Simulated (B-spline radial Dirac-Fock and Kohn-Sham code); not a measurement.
Fm⁵⁺: input and output of one calculation

ΔSCF core binding energies without Breit or QED terms, calculated with a radial atomic solver. Keys: rel is the Hamiltonian (dirac, or spin-free x2c and nr, where L3 and M5 stand for the whole 2p and 3d shells), method is hf or an exchange,correlation pair (spin-unpolarised, also for the hole states), nuc the nuclear model, radius_factor scales its radius, rmax is the box in bohr, h the logarithmic mesh step, order the B-spline order, points the quadrature points per cell, c_factor scales the speed of light, and damp, ndamp, maxit and tol steer the iteration. The run stops when the commutator error falls below 10·tol·max(1, Z/10), or the numerical noise floor, and the energy has settled to about 1e-8 Ha; the virial ratio is −V/T.

Input (task.json):

```json
{"items": [{"Z": 100, "q": 5, "cfg": [[1, 0, 2], [2, 0, 2], [2, 1, 6], [3, 0, 2], [3, 1, 6], [3, 2, 10], [4, 0, 2], [4, 1, 6], [4, 2, 10], [4, 3, 14], [5, 0, 2], [5, 1, 6], [5, 2, 10], [5, 3, 9], [6, 0, 2], [6, 1, 6]], "A": 257, "rrms": 5.8852, "do": "settings", "holes": ["K", "L3", "M5"],
  "settings": [{"rel": "dirac", "method": "b88,lyp", "nuc": "gauss", "radius_factor": 1.0, "rmax": 45.0, "h": 0.12, "order": 8, "points": 10, "c_factor": 1.0, "maxit": 60, "damp": 0.5, "ndamp": 3, "tol": 1e-08}]}]}
```

Command: `python xray2_run.py task.json out`

Ground-state iterations:

```
iter   energy (Ha)        error
   1   -34848.04979886  1.94e+00
   2   -34864.26989544  4.44e-01
   3   -34876.89965452  1.06e-01
   4   -34877.52646282  3.08e-02
   5   -34877.58212433  1.68e-02
   6   -34877.59273449  2.03e-03
   7   -34877.59281156  1.16e-03
   8   -34877.59294126  1.13e-04
   9   -34877.59294242  1.21e-06
  10   -34877.59294242  6.14e-08
```

The ground state converged in 10 iterations, with total energy -34877.59294 Ha, virial ratio 1.77686 and highest orbital energy -67.74 eV. ΔSCF binding energies: K (1s) 143115.0 eV, L3 (2p3/2) 20959.9 eV, M5 (3d5/2) 4547.2 eV.
